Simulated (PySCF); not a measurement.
Input for PySCF:
```python
from pyscf import gto, scf, dft

mol = gto.Mole()
mol.atom = '''
    N    -0.000889    0.002201    0.110024
    H     0.015877    0.938466   -0.275490
    H     0.812490   -0.488757   -0.240501
    H    -0.822147   -0.465118   -0.254176
'''
mol.basis = 'def2-svp'
mol.charge = 0
mol.spin = 0
mol.verbose = 3
mol.build()

mf = dft.RKS(mol)
mf.xc = 'm06'
mf.kernel()
mf.analyze()
```

Question: What does this run give for the number of basis functions, dipole moment, total energy, HOMO energy, nuclear repulsion energy, HOMO-LUMO gap?

Answer: 
| Quantity | Result |
|---|---|
| number of basis functions | 29 |
| dipole moment | 1.66 D |
| total energy | -56.4695 Eh |
| HOMO energy | -7.13 eV |
| nuclear repulsion energy | 11.9448 Eh |
| HOMO-LUMO gap | 8.76 eV |
